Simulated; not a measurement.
Program: an electronic-structure code. Geometries: PBE0-D4/def2-TZVP. ΔE: electronic, gas phase. CCSD(T)/CBS is the MP2 limit (def2-TZVPP, def2-QZVPP) plus CCSD(T) − MP2 in def2-TZVPP, frozen cores. Functionals use def2-TZVPP. B3LYP here is the variant with VWN-RPA as its local correlation; programs differ in this. For Ge outer-core shells are correlated without core-valence functions, which leaves a few kJ/mol of doubt a bond. Scalar relativity is left out up to krypton. One conformer a species, not always the lowest.

Reaction (redistribution): `[OH][GeH]([OH])[Cl]` + `C[Si](N)(O)Cl` → `[CH3][Ge]([OH])([OH])[Cl]` + `N[SiH](O)Cl`

Problem. Is it downhill or uphill in electronic energy at CCSD(T)/CBS, and by how much? (Estimate.)

Solution. Computed: Nearly level: ΔE = +0.4 kJ/mol.

Problem. What do these levels give: revPBE-D4, PBE0-D4, B3LYP-D4, CAM-B3LYP-D4, ωB97M-V, PBE0, BHLYP, CAM-B3LYP, HF/def2-SVP, CCSD/def2-TZVPP, CCSD(T)/def2-TZVPP, HF/def2-QZVPP? (An estimate is asked.)

Solution. The program gave: revPBE-D4 7.3, PBE0-D4 6.0, B3LYP-D4 4.7, CAM-B3LYP-D4 4.8, ωB97M-V 5.5, PBE0 5.2, BHLYP 3.4, CAM-B3LYP 4.1, HF/def2-SVP 4.3, CCSD/def2-TZVPP -0.1, CCSD(T)/def2-TZVPP -0.1, HF/def2-QZVPP 2.5 kJ/mol.

Problem. What do rigid-rotor, harmonic-oscillator terms from PBE0-D4/def2-TZVP frequencies (298.15 K, 1 bar) make of the CCSD(T)/CBS value? (Best estimate.)

Solution. The program gave: ΔZPE = +1.0 kJ/mol, ΔH = +1.8 kJ/mol, ΔS = 5 J/(mol·K), ΔG = +0.2 kJ/mol.

Largest T1 diagnostic among the species: 0.011.

At CCSD(T), def2-SVP lies +3.2 kJ/mol from the extrapolated value and def2-TZVPP −0.5 kJ/mol. Leaving LDA and LC-ωPBE aside and taking each functional with its dispersion term where it has one, the values, not all of them listed here, spread over 9.6 kJ/mol, from B2PLYP to B97M-V. LDA lies +3.6 kJ/mol from PBE without D4.

Wall times of runs on species here (7 to 11 atoms): revPBE-D4/def2-TZVPP single point (4 runs), 2.2 to 3 s each; PBE0-D4/def2-TZVPP single point (4 runs), 3.5 to 5.5 s each; B3LYP-D4/def2-TZVPP single point (4 runs), 4.9 to 6.5 s each; B97M-V/def2-TZVPP single point (4 runs), 7 to 12 s each; MP2/def2-QZVPP single point (3 runs), 24 to 27 s each; PBE0-D4/def2-TZVP vibrational analysis (4 runs), 95 s to 3.1 min each. They ran on 2 to 4 threads of AMD EPYC 7R13 or Arm Neoverse V1 (where recorded). Some hosts were shared, and the program was a development build.
